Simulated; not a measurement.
Species: Rf7+. Configuration: [Rn] 5f11. Calculated with a radial shooting solver on a logarithmic mesh with Libxc functionals: Dirac Kohn-Sham, exchange-only LDA, spin-unpolarised, spherical densities, finite nucleus; open shells are shared between the two j in proportion to 2j + 1; Fermi nuclear charge, rms radius 5.95 fm (estimated from 0.836 A^(1/3) + 0.57 fm).

Radial electron density D(r) = 4 pi r^2 rho(r):

```
   r/bohr * D(r) (the largest magnitude, 207, reaches the edge; | marks zero)
0.0007413 |        *
0.0008561 |         *
0.0009887 |           *
 0.001142 |             *
 0.001319 |                *
 0.001523 |                  *
 0.001759 |                     *
 0.002031 |                        *
 0.002365 |                            *
 0.002731 |                               *
 0.003154 |                                   *
 0.003642 |                                      *
 0.004207 |                                         *
 0.004858 |                                           *
  0.00561 |                                             *
 0.006479 |                                              *
 0.007483 |                                             *
 0.008642 |                                            *
 0.009981 |                                           *
  0.01153 |                                         *
  0.01331 |                                       *
  0.01537 |                                       *
  0.01775 |                                        *
   0.0205 |                                           *
  0.02368 |                                              *
  0.02735 |                                                  *
  0.03158 |                                                     *
  0.03648 |                                                      *
  0.04212 |                                                    *
  0.04904 |                                                *
  0.05664 |                                             *
  0.06541 |                                            *
  0.07554 |                                                *
  0.08724 |                                                    *
   0.1007 |                                                      *
   0.1164 |                                                   *
   0.1344 |                                            *
   0.1552 |                                     *
   0.1792 |                                    *
    0.207 |                                       *
    0.239 |                                         *
   0.2761 |                                      *
   0.3188 |                             *
   0.3682 |                     *
   0.4252 |                *
   0.4911 |               *
   0.5672 |              *
    0.655 |             *
   0.7564 |          *
   0.8736 |        *
    1.017 |      *
    1.175 |    *
    1.356 |  *
    1.567 | *
    1.809 |*
    2.089 *
    2.413 *
    2.787 *
    3.218 *
    3.717 *
    4.293 *
```

D(r) has 4 maxima, at r = 0.00680, 0.0348, 0.0992, 0.239 bohr, and minima at 0.0151, 0.0614, 0.172 bohr, inside which lie 2.16, 10.71, 30.23 electrons.

The calculation behind this took 0.26 s of wall time on one thread (processor not recorded).
